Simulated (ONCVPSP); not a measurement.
**PBE ONCV dataset for Ge (Z = 32), scalar-relativistic all-electron reference.**

* Element: Ge
* Generator: ONCVPSP 4.0.1
* Type: optimised norm-conserving Vanderbilt (ONCV)
* Functional: PBE
* Relativity: scalar-relativistic
* Frozen core: [Ne]
* Valence charge: 22
* Reference configuration: 3s2 3p6 3d10 4s2 4p0.5 (charge +1.5)
* Partial waves: 3s+4s: rc 1.10 bohr, ncon 5, nbas 10, qcut 11.7 1/bohr, 2 projectors; 3p+4p: rc 1.00 bohr, ncon 4, nbas 7, qcut 14.1 1/bohr, 2 projectors; 3d: rc 1.20 bohr, ncon 5, nbas 9, qcut 13.9 1/bohr, local
* Local potential: the d channel
* Core correction: none

All-electron outer shells of the reference configuration (PBE, scalar-relativistic, ld1.x):

```tsv
shell	level (eV)	outermost node (bohr)	outermost maximum (bohr)
2s	-1386.10	0.06	0.18
2p	-1213.04	–	0.14
3s	-182.77	0.26	0.54
3p	-129.90	0.23	0.54
3d	-43.55	–	0.50
4s	-24.43	0.77	1.69
4p	-15.40	0.82	2.03
```

**Question.** Does the generator finish with these settings?

**Answer.** No. ONCVPSP 4.0.1 stopped with "test_data: rc < rc(lloc) for l = 0. Not allowed.": the input breaks a rule of the program: no channel may have a smaller radius than the local channel.

Timing: the ONCVPSP run behind this lasted 0.01 s of wall time on one thread (processor not recorded).
